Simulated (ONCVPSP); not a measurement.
## actinium: one change to an ONCV potential, before and after

| Property | Result |
| --- | --- |
| Element | actinium (Ac) |
| Generator | ONCVPSP 4.0.1 |
| Type | optimised norm-conserving Vanderbilt (ONCV) |
| Functional | PBE |
| Relativity | scalar-relativistic |
| Frozen core | [Xe] 4f14 5d10 |
| Valence charge | 11 |
| Reference configuration | 6s2 6p6 6d1 7s1 (charge +1) |
| Partial waves | 6s+7s: rc 2.85 bohr, ncon 4, nbas 9, qcut 4.6 1/bohr, 2 projectors; 6p: rc 2.70 bohr, ncon 4, nbas 8, qcut 6.3 1/bohr, 2 projectors, debl 0.6 Ha; 6d: rc 4.00 bohr, ncon 4, nbas 9, qcut 3.1 1/bohr, 2 projectors, debl 2.3 Ha; f scattering state at 0.14 Ha: rc 4.00 bohr, ncon 3, nbas 6, qcut 3 1/bohr, 1 projector |
| Local potential | polynomial inside 2.60 bohr (lpopt 5, dvloc0 6 Ha) |
| Core correction | none |

In the p channel the program set the typed energies aside and used -0.951, 0.250 Ha. In the f channel the program set the typed energies aside and used -0.206 Ha.

Change: s: qcut 4.

Cutoffs: the cutoffs (Ha) at which the residual kinetic energy of the hardest occupied pseudo-wave falls to 1 and 0.1 mHa per electron; they do not see the model core or the augmentation charge, which bear on the density cutoff. Errors are all-electron minus pseudo energies relative to the spin-unpolarised reference configuration.

**Question.** Predict the effect on cutoff, ghosts and configuration errors.

**Answer.** The potential gets neither clearly harder nor softer (10 Ha and 13 Ha → 10 Ha and 13 Ha); the p channel sets the loose cutoff, while the largest relative change is in s, which becomes softer; of the 4 tests that both files solve, the error grows in 1 and shrinks in 1 by more than 15 % and 0.3 meV (median size 3.1 → 4.2 meV); neither file shows a bound ghost.

```csv
quantity,base,changed
"cutoff, loose",10 Ha,10 Ha
"cutoff, tight",13 Ha,13 Ha
loose cutoff by channel,"s 6.5 Ha, p 10 Ha, d 3.5 Ha","s 5.4 Ha, p 10 Ha, d 3.5 Ha"
bound ghosts,none,none
GHOST(+) flags under 300 eV,none,none
"error for 6s2 6p6 6d1 7s2, meV [ΔE -6.26 eV]",+0.4,+0.1
"error for 6s2 6p6 6d1 7s0, meV [ΔE 11.25 eV]",-5.6,-6.4
"error for 6s2 6p6 6d0 7s0, meV [ΔE 28.33 eV]",+20,+20
"error for 6s2 6p6 6d0 7s2, meV [ΔE -1.14 eV]",-0.6,-2.1
s: phases at 2.90 bohr within 0.05 rad from the reference energy up to (Ha; the scan ends near 5),3.2,3.1
p: phases at 2.73 bohr within 0.05 rad from the reference energy up to (Ha; the scan ends near 5),4.7,4.7
d: phases at 4.06 bohr within 0.05 rad from the reference energy up to (Ha; the scan ends near 5),0.3,0.3
f: phases at 4.06 bohr within 0.05 rad from the reference energy up to (Ha; the scan ends near 5),-0.1,-0.1
```

Cost: two timed runs behind this took 4.3 s of wall time each, on one thread (processor not recorded).
